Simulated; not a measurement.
Results of a calculation; reference values are marked as such.
All-electron atom: No VI in [Rn] 5f11. Code: a radial shooting solver on a logarithmic mesh with Libxc functionals. Model: scalar-relativistic Kohn-Sham, BLYP, spin-polarised, spherical densities, finite nucleus; open shells are filled with parallel spins first (spin-orbit coupling, left out, can overturn this in heavy ions); Fermi nuclear charge, rms radius 5.9 fm (estimated from 0.836 A^(1/3) + 0.57 fm).

Local quantities along the radius. ELF = 1/(1 + alpha^2) is the electron localisation function; alpha = (tau - tau_W)/tau_unif compares the Pauli kinetic energy density with that of the uniform gas (summed over spins); s = |grad rho|/(2 (3 pi^2)^(1/3) rho^(4/3)) is the reduced gradient; r v_xc is r times the local exchange-correlation potential of spin up (hartree bohr); -r V(r) is the screened charge that the Kohn-Sham potential of spin up presents (atomic units). tau is taken from the large components.

| r (bohr) | ELF | alpha | s | r v_xc | -r V(r) |
|---|---|---|---|---|---|
| 0.000875 | 1.000 | 0.01790 | 1.012 | -0.1789 | 101.4 |
| 0.001176 | 1.000 | 0.02163 | 0.8884 | -0.2057 | 101.1 |
| 0.001569 | 0.999 | 0.02705 | 0.7999 | -0.2377 | 100.8 |
| 0.002093 | 0.999 | 0.03552 | 0.7389 | -0.2757 | 100.4 |
| 0.002791 | 0.998 | 0.04966 | 0.7035 | -0.3192 | 99.87 |
| 0.003723 | 0.994 | 0.07512 | 0.6923 | -0.3663 | 99.17 |
| 0.005005 | 0.984 | 0.1272 | 0.7052 | -0.4150 | 98.23 |
| 0.006675 | 0.947 | 0.2372 | 0.7371 | -0.4578 | 97.06 |
| 0.008903 | 0.809 | 0.4856 | 0.7670 | -0.4911 | 95.57 |
| 0.01187 | 0.514 | 0.9718 | 0.7271 | -0.5153 | 93.69 |
| 0.01584 | 0.337 | 1.402 | 0.5321 | -0.5448 | 91.34 |
| 0.02112 | 0.444 | 1.118 | 0.3188 | -0.6317 | 88.46 |
| 0.0284 | 0.688 | 0.6741 | 0.2980 | -0.7755 | 84.85 |
| 0.03788 | 0.739 | 0.5949 | 0.4026 | -0.8734 | 80.58 |
| 0.05052 | 0.517 | 0.9660 | 0.4756 | -0.8971 | 75.52 |
| 0.06738 | 0.354 | 1.350 | 0.2985 | -0.9278 | 69.64 |
| 0.08987 | 0.604 | 0.8102 | 0.2078 | -1.134 | 63.08 |
| 0.1208 | 0.668 | 0.7047 | 0.3748 | -1.242 | 55.60 |
| 0.1612 | 0.346 | 1.374 | 0.3767 | -1.175 | 47.82 |
| 0.215 | 0.528 | 0.9456 | 0.1572 | -1.367 | 39.95 |
| 0.2867 | 0.706 | 0.6461 | 0.3527 | -1.509 | 32.32 |
| 0.3824 | 0.380 | 1.278 | 0.5353 | -1.307 | 25.42 |
| 0.5141 | 0.456 | 1.092 | 0.2419 | -1.334 | 19.28 |
| 0.6857 | 0.626 | 0.7722 | 0.3673 | -1.469 | 14.21 |
| 0.9145 | 0.468 | 1.067 | 0.4890 | -1.377 | 10.32 |
| 1.22 | 0.510 | 0.9796 | 0.5676 | -1.272 | 7.838 |
| 1.627 | 0.533 | 0.9357 | 0.9570 | -1.055 | 6.465 |
| 2.187 | 0.249 | 1.737 | 2.132 | -0.7151 | 5.769 |
| 2.917 | 0.022 | 6.715 | 6.063 | -0.5839 | 5.587 |
| 3.891 | 0.000 | 64.35 | 25.88 | -0.2460 | 5.246 |

On this mesh the ELF has minima near r = 0.016, 0.067, 0.16, 0.44, 1.1 bohr, which separate the shells, and maxima near 0.033 (0.74), 0.10 (0.70), 0.29 (0.71), 0.69 (0.63), 1.4 (0.55).

The calculation behind this took 0.43 s (wall time) on one thread (processor not recorded).
